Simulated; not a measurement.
The numbers below are computed, except where a source is named.
Task: Coulomb parameter of the 5f shell of the protactinium ion Pa3+ in the model configuration [Rn] 5f1 6d1, as a second difference U = [E(n + 0.5) + E(n - 0.5) - 2 E(n)] / (0.5)^2 with all orbitals relaxed. "Bare": the charge of the atom changes with n. "Screened": the 6d shell takes up the change at fixed total charge, which measures U(5f,5f) + U(6d,6d) - 2 U(5f,6d). Level of theory: Dirac Kohn-Sham, PBE, spin-unpolarised, spherical densities, point nucleus; open shells are shared between the two j in proportion to 2j + 1 (a radial shooting solver on a logarithmic mesh with Libxc functionals). Estimate both.

Result: U(bare) = 13.345 eV, U(screened by 6d) = 2.068 eV.

Cost: 5 timed runs behind this needed 0.17 to 0.18 s of wall time each (median 0.17 s), on one thread (processor not recorded).
